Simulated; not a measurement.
One change: `CC(I)CF` becomes `CC(I)CI`.

PBE0-D4/def2-TZVP geometries, multiplicity 1. Each molecule was computed in one conformer, which needn't be the lowest.

Elements past krypton have def2 core potentials.

| property | `CC(I)CF` |
| --- | --- |
| HOMO–LUMO gap (B3LYP/def2-TZVPP) / eV | 5.92 |
| LUMO energy (ωB97M-V/def2-TZVPP) / eV | 1.07 |
| HOMO energy (B3LYP/def2-TZVPP) / eV | -7.05 |
| size of the dipole moment (B3LYP/def2-TZVPP) / D | 2.64 |
| LUMO energy (PBE/def2-TZVPP) / eV | -1.80 |
| size of the dipole moment (ωB97M-V/def2-TZVPP) / D | 2.62 |

Give the same properties after the change, and the shifts. (An estimate is asked.)

Computed: 
```tsv
property	`CC(I)CI`	shift
HOMO–LUMO gap (B3LYP/def2-TZVPP) / eV	5.44	-0.48
LUMO energy (ωB97M-V/def2-TZVPP) / eV	0.40	-0.67
HOMO energy (B3LYP/def2-TZVPP) / eV	-7.19	-0.14
size of the dipole moment (B3LYP/def2-TZVPP) / D	0.60	-2.04
LUMO energy (PBE/def2-TZVPP) / eV	-2.41	-0.61
size of the dipole moment (ωB97M-V/def2-TZVPP) / D	0.58	-2.04
```

With PBE0 the HOMO falls by 0.15 eV and the LUMO falls by 0.66 eV, so the gap narrows by about 0.51 eV. PBE moves the HOMO by -0.16 eV and ωB97M-V by -0.10 eV. Dipoles are sizes alone; their direction can turn.

B3LYP here is the variant with VWN-RPA as its local correlation; programs differ in this.

Spin–orbit coupling is left out; it splits and shifts lone-pair levels of the heavy atoms by tenths of an eV.

Positive LUMOs are unbound, so they and the gaps depend on the basis.

Wall times of runs on species here (11 atoms): PBE0-D4/def2-TZVPP single point (2 runs), 3.1 to 3.2 s each on 2 to 4 threads, plus one NVIDIA H100 GPU for one of the runs; PBE0-D4/def2-TZVP vibrational analysis, 2.3 min on one NVIDIA H100 GPU, with 2 threads. They ran on AMD EPYC 7R13 or Arm Neoverse V2. The hosts and some GPUs were shared with other jobs. The program was a development build.
